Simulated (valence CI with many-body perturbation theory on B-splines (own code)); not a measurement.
## E1 line list for Md⁸⁶⁺

Computed by relativistic CI+MBPT: five valence electrons over a frozen Dirac-Fock core [Ne], radial functions for each j: 9 s, 9 p, 8 d, 6 f, 3 g, 1 h, with the one-electron correlation potential Σ1, the two-electron term Σ2, the three-electron term Σ3, Breit, model QED; selected CI, second order for the rest (own B-spline code, finite nucleus).

The last digits are not significant, and no measured levels were compared; by estimate large intervals hold to a few tenths of a per cent, small ones and those within an open d or f shell to about a per cent. Among the levels kept, up to 620 cm⁻¹ of a level comes from second order outside the variational space, and about a tenth of that is noise between levels of different J, which matters for small intervals.

Lines 151 to 200 of 224 in falling wavelength, among levels below 207.63 Ry, chosen from the strongest by gf and those to the six lowest levels. Wavelengths and rates use the calculated energies. Electric multipoles are in the length gauge, E1 and E2 with the static RPA response of the core. Weak lines are less certain than strong ones. Lines between different terms over intervals too small for the method are left out, as are lines whose strength nearly cancels. The highest levels of a list are the least certain.

Levels are named by their leading jj configuration (3d3/2^4 stands for four electrons in 3d with j = 3/2), which in mixed levels can hold well under half, so a name can repeat and another be missing. Letters in brackets count levels of one name in rising energy.

```
λ vac (Å)                               Upper                               Lower   A (s⁻¹)  S (a.u.) with core polarisation  S without
    16.87  (3s^2 3p1/2 3d3/2 3d5/2) J=3/2 [a]  (3s^2 3p1/2 3p3/2 3d3/2) J=3/2 [a]  2.50e+11                         2.37e-03   2.39e-03
    16.60  (3s^2 3p1/2 3p3/2 3d5/2) J=3/2 [b]          (3s^2 3p1/2 3p3/2^2) J=3/2  4.60e+08                         4.16e-06   4.18e-06
    16.56  (3s^2 3p1/2 3d3/2 3d5/2) J=5/2 [a]          (3s 3p1/2^2 3p3/2^2) J=5/2  6.17e+10                         8.30e-04   8.38e-04
    16.52      (3s^2 3p1/2 3p3/2 3d5/2) J=1/2          (3s^2 3p1/2 3p3/2^2) J=3/2  2.17e+11                         9.64e-04   9.72e-04
    16.51  (3s^2 3p1/2 3d3/2 3d5/2) J=7/2 [a]          (3s 3p1/2^2 3p3/2^2) J=5/2  7.41e+10                         1.32e-03   1.33e-03
    16.35  (3s 3p1/2^2 3p3/2 3d5/2) J=3/2 [b]          (3s 3p1/2^2 3p3/2^2) J=5/2  8.41e+10                         7.26e-04   7.33e-04
    15.64  (3s^2 3p1/2 3d3/2 3d5/2) J=7/2 [b]  (3s^2 3p1/2 3p3/2 3d3/2) J=5/2 [a]  3.17e+10                         4.79e-04   4.83e-04
    13.02          (3s 3p1/2^2 3d3/2^2) J=3/2          (3s^2 3p1/2 3p3/2^2) J=1/2  9.89e+04                         4.31e-10   4.30e-10
    12.96          (3s^2 3p1/2 3p3/2^2) J=3/2          (3s^2 3p1/2^2 3d5/2) J=5/2  3.19e+07                         1.37e-07   1.40e-07
    12.76          (3s^2 3p1/2 3p3/2^2) J=5/2          (3s^2 3p1/2^2 3d5/2) J=5/2  7.53e+08                         4.63e-06   4.69e-06
    12.70          (3s 3p1/2^2 3d3/2^2) J=3/2          (3s^2 3p1/2 3p3/2^2) J=5/2  2.77e+07                         1.12e-07   1.13e-07
    12.50          (3s 3p1/2^2 3d3/2^2) J=3/2          (3s^2 3p1/2 3p3/2^2) J=3/2  4.57e+05                         1.76e-09   1.77e-09
    12.50          (3s 3p1/2^2 3d3/2^2) J=5/2          (3s^2 3p1/2 3p3/2^2) J=5/2  1.74e+07                         1.00e-07   1.01e-07
    12.38          (3s 3p1/2^2 3d3/2^2) J=1/2          (3s^2 3p1/2 3p3/2^2) J=1/2  1.84e+05                         3.44e-10   3.44e-10
    12.31          (3s 3p1/2^2 3d3/2^2) J=5/2          (3s^2 3p1/2 3p3/2^2) J=3/2  1.05e+08                         5.78e-07   5.84e-07
    11.92          (3s 3p1/2^2 3d3/2^2) J=1/2          (3s^2 3p1/2 3p3/2^2) J=3/2  7.91e+07                         1.32e-07   1.33e-07
    9.410          (3s^2 3p1/2 3p3/2^2) J=3/2          (3s^2 3p1/2^2 3d3/2) J=3/2  1.38e+07                         2.26e-08   2.24e-08
    9.301          (3s^2 3p1/2 3p3/2^2) J=5/2          (3s^2 3p1/2^2 3d3/2) J=3/2  1.55e+10                         3.69e-05   3.73e-05
    9.137          (3s^2 3p1/2 3p3/2^2) J=1/2          (3s^2 3p1/2^2 3d3/2) J=3/2  1.38e+09                         1.04e-06   1.05e-06
    7.788  (3s 3p1/2^2 3p3/2 3d3/2) J=5/2 [a]          (3s^2 3p1/2^2 3d5/2) J=5/2  4.87e+08                         6.82e-07   6.83e-07
    7.777  (3s 3p1/2^2 3p3/2 3d3/2) J=3/2 [a]          (3s^2 3p1/2^2 3d5/2) J=5/2  7.81e+08                         7.25e-07   7.34e-07
    7.705      (3s 3p1/2^2 3p3/2 3d3/2) J=7/2          (3s^2 3p1/2^2 3d5/2) J=5/2  1.15e+11                         2.07e-04   2.09e-04
    7.602  (3s 3p1/2^2 3p3/2 3d3/2) J=3/2 [b]          (3s^2 3p1/2^2 3d5/2) J=5/2  1.33e+10                         1.15e-05   1.17e-05
    7.586          (3s^2 3p1/2 3d3/2^2) J=5/2          (3s^2 3p1/2^2 3d5/2) J=5/2  1.57e+10                         2.02e-05   2.05e-05
    7.403  (3s 3p1/2^2 3p3/2 3d3/2) J=5/2 [b]          (3s^2 3p1/2^2 3d5/2) J=5/2  8.05e+09                         9.67e-06   9.77e-06
    7.115          (3s^2 3p1/2 3d3/2^2) J=3/2          (3s^2 3p1/2^2 3d5/2) J=5/2  1.71e+10                         1.22e-05   1.23e-05
    6.348  (3s 3p1/2^2 3p3/2 3d3/2) J=5/2 [a]          (3s^2 3p1/2^2 3d3/2) J=3/2  1.45e+11                         1.10e-04   1.11e-04
    6.340  (3s 3p1/2^2 3p3/2 3d3/2) J=3/2 [a]          (3s^2 3p1/2^2 3d3/2) J=3/2  1.03e+12                         5.20e-04   5.25e-04
    6.335      (3s 3p1/2^2 3p3/2 3d5/2) J=5/2          (3s^2 3p1/2^2 3d5/2) J=5/2  3.74e+12                         2.82e-03   2.85e-03
    6.332          (3s 3p1/2^2 3p3/2^2) J=5/2          (3s^2 3p1/2^2 3p3/2) J=3/2  5.35e+12                         4.02e-03   4.06e-03
    6.324  (3s 3p1/2^2 3p3/2 3d3/2) J=1/2 [a]          (3s^2 3p1/2^2 3d3/2) J=3/2  1.55e+11                         3.87e-05   3.92e-05
    6.303  (3s 3p1/2^2 3p3/2 3d5/2) J=7/2 [a]          (3s^2 3p1/2^2 3d5/2) J=5/2  6.20e+11                         6.13e-04   6.19e-04
    6.281  (3s 3p1/2^2 3p3/2 3d5/2) J=3/2 [a]          (3s^2 3p1/2^2 3d5/2) J=5/2  2.67e+12                         1.31e-03   1.32e-03
    6.243  (3s 3p1/2^2 3p3/2 3d5/2) J=7/2 [b]          (3s^2 3p1/2^2 3d5/2) J=5/2  1.35e+13                         1.30e-02   1.31e-02
    6.235  (3s^2 3p1/2 3p3/2 3d3/2) J=3/2 [a]          (3s^2 3p1/2^2 3p3/2) J=3/2  5.18e+12                         2.48e-03   2.50e-03
    6.223  (3s 3p1/2^2 3p3/2 3d3/2) J=3/2 [b]          (3s^2 3p1/2^2 3d3/2) J=3/2  6.65e+12                         3.16e-03   3.19e-03
    6.212          (3s^2 3p1/2 3d3/2^2) J=5/2          (3s^2 3p1/2^2 3d3/2) J=3/2  4.14e+12                         2.94e-03   2.97e-03
    6.199          (3s 3p1/2^2 3p3/2^2) J=1/2          (3s^2 3p1/2^2 3p3/2) J=3/2  6.49e+12                         1.53e-03   1.54e-03
    6.198  (3s^2 3p1/2 3p3/2 3d3/2) J=5/2 [a]          (3s^2 3p1/2^2 3p3/2) J=3/2  3.99e+09                         2.81e-06   2.83e-06
    6.197  (3s^2 3p1/2 3d3/2 3d5/2) J=5/2 [a]          (3s^2 3p1/2^2 3d5/2) J=5/2  7.26e+11                         5.12e-04   5.16e-04
    6.189  (3s^2 3p1/2 3d3/2 3d5/2) J=7/2 [a]          (3s^2 3p1/2^2 3d5/2) J=5/2  1.48e+12                         1.39e-03   1.40e-03
    6.173  (3s^2 3p1/2 3p3/2 3d3/2) J=1/2 [a]          (3s^2 3p1/2^2 3p3/2) J=3/2  1.01e+12                         2.35e-04   2.37e-04
    6.167  (3s 3p1/2^2 3p3/2 3d5/2) J=3/2 [b]          (3s^2 3p1/2^2 3d5/2) J=5/2  8.11e+12                         3.76e-03   3.79e-03
    6.165  (3s^2 3p1/2 3p3/2 3d3/2) J=3/2 [b]          (3s^2 3p1/2^2 3p3/2) J=3/2  6.08e+12                         2.81e-03   2.84e-03
    6.162  (3s 3p1/2^2 3p3/2 3d3/2) J=1/2 [b]          (3s^2 3p1/2^2 3d3/2) J=3/2  1.69e+13                         3.90e-03   3.94e-03
    6.157  (3s^2 3p1/2 3d3/2 3d5/2) J=5/2 [b]          (3s^2 3p1/2^2 3d5/2) J=5/2  3.84e+12                         2.65e-03   2.68e-03
    6.145  (3s^2 3p1/2 3d3/2 3d5/2) J=3/2 [a]          (3s^2 3p1/2^2 3d5/2) J=5/2  8.43e+11                         3.86e-04   3.91e-04
    6.089  (3s 3p1/2^2 3p3/2 3d3/2) J=5/2 [b]          (3s^2 3p1/2^2 3d3/2) J=3/2  6.21e+13                         4.15e-02   4.20e-02
    5.998  (3s^2 3p1/2 3p3/2 3d3/2) J=5/2 [b]          (3s^2 3p1/2^2 3p3/2) J=3/2  5.54e+13                         3.54e-02   3.58e-02
    5.946  (3s^2 3p1/2 3d3/2 3d5/2) J=5/2 [c]          (3s^2 3p1/2^2 3d5/2) J=5/2  9.81e+13                         6.11e-02   6.18e-02
```

The calculation behind this took 2.9 min of wall time on one thread of Arm Neoverse V1. The host was shared, so the time is rough.
